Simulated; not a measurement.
An input meant for SiCl₄ (charge 0, triplet).

```yaml
crystal:
  periodic: [false, false, false]
  atoms:
    - {symbol: Si, position_ang: [0.001305, -0.000845, -0.000225]}
    - {symbol: Cl, position_ang: [0.018719, -0.033091, 3.877135]}
    - {symbol: Cl, position_ang: [3.650254, 0.020732, -1.311955]}
    - {symbol: Cl, position_ang: [-1.841831, 3.171586, -1.254414]}
    - {symbol: Cl, position_ang: [-1.828447, -3.158401, -1.310522]}
basis:
  gaussian: {orbitals: "6-31++G**", final_grid: {core_spheres: 8, valence_spheres: 7, degree: 23}}
magnetization: {spin_polarized: true, initial_magnetization: 2}
hamiltonian: {xc: {name: BHLYP}}
scf: {omitted_lower_state_checks: [starts]}
```

```sh
$ dft run in.yaml --threads 2 --pin off --events-out ev --progress --plain --max-ram 4352MiB
```

Shortened log:

```
Functional definition: BHLYP
961 factors; integrals over basis functions are off by at most 3.5e-4 eV
mean field evaluation 1: about -57949.7433 eV, gradient 1.9e1 eV
mean field evaluation 2: about -57814.3900 eV, gradient 8.7e1 eV
mean field evaluation 4: about -57955.0481 eV, gradient 8.1e0 eV
mean field evaluation 8: about -57957.6391 eV, gradient 3.7e0 eV
mean field evaluation 16: about -57957.7983 eV, gradient 7.0e-2 eV
mean field evaluation 32: about -57957.8016 eV, gradient 3.6e-3 eV
mean field evaluation 64: about -57957.8016 eV, gradient 1.2e-5 eV
mean field -57957.80162083 eV, -2129.9099243567 hartree, gradient 8.8e-6 eV, S^2 3.384693; 0 other end points of the search recorded, 0 dependent functions left out
reference -57957.80190688 eV, -2129.9099348687 hartree; 42, 40 occupied and 73, 75 virtual orbitals, 961 factors
Total energy: -57957.80190688 eV, -2129.9099348687 hartree
Checks for a lower state left out: starts
```

In this input the coordinates are in bohr but typed as ångström. Self-consistency was reached. The result belongs to that input, not to the species as meant.

The 6-31G sets use Cartesian d functions. The charge 0 triplet is spin-contaminated (final ⟨S²⟩ up to 3.38, 2.00 for a pure state).

The run behind this (5 atoms in its input) took 44 s of wall time on 2 threads of Arm Neoverse V1. The host was shared with other jobs. The program was a development build.
